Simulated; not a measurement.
Reactions of C5H6O (`C#CCOC=C`).

Program: an electronic-structure code. Geometries: PBE0-D4/def2-TZVP. ΔE: electronic, gas phase. CCSD(T)/CBS is the MP2 limit (def2-TZVPP, def2-QZVPP) plus CCSD(T) − MP2 in def2-TZVPP, frozen cores. This one scheme is used for every species, atoms too. No spin–orbit coupling; open shells (•) take unrestricted orbitals. Spin–orbit coupling would lower the free atoms: a little for C, O. Elements past krypton have def2 core potentials. For Te outer-core shells are correlated without core-valence functions, so the limit isn't a true one: a few kJ/mol of doubt a bond, and 10 to 20 or more in all where bonds break to atoms. One conformer a species, not always the lowest.

Q: Order these by ΔE at CCSD(T)/CBS, lowest first. (Estimate.)
A. `C#CCOC=C` + H₂Te → `C#C[TeH]` + `C=COC`
B. `C#CCOC=C` → `C=C1C=C1OC`
C. `C#CCOC=C` + H₂O → `C=COCO` + acetylene
D. `C#CCOC=C` → `C=C1OC=C1C`
E. `C#CCOC=C` → `CC(C)=C=C=O`
F. `C#CCOC=C` + CH₃NH₂ → `C=CNC` + `C#CCO`
G. `C#CCOC=C` → 5 C• + 6 H• + O•
H. `C#CCOC=C` + `BN` → `BNCOC=C` + acetylene

A: E (-25.2 kcal/mol), D (-11.8 kcal/mol), F (-3.9 kcal/mol), A (-1.2 kcal/mol), H (+4.4 kcal/mol), C (+8.6 kcal/mol), B (+18.6 kcal/mol), G (+1234.5 kcal/mol).

Largest T1 diagnostic: 0.016, for `CC(C)=C=C=O`.

Wall times of runs on species here (3 to 14 atoms): PBE0-D4/def2-TZVPP single point (15 runs), 0.2 to 3.4 s each; CCSD(T)/def2-TZVPP single point (15 runs), 0.3 s to 7.6 min each. They ran on 2 to 4 threads of various Arm Neoverse and Intel Xeon processors (where recorded). Some hosts were shared, and the program was a development build.
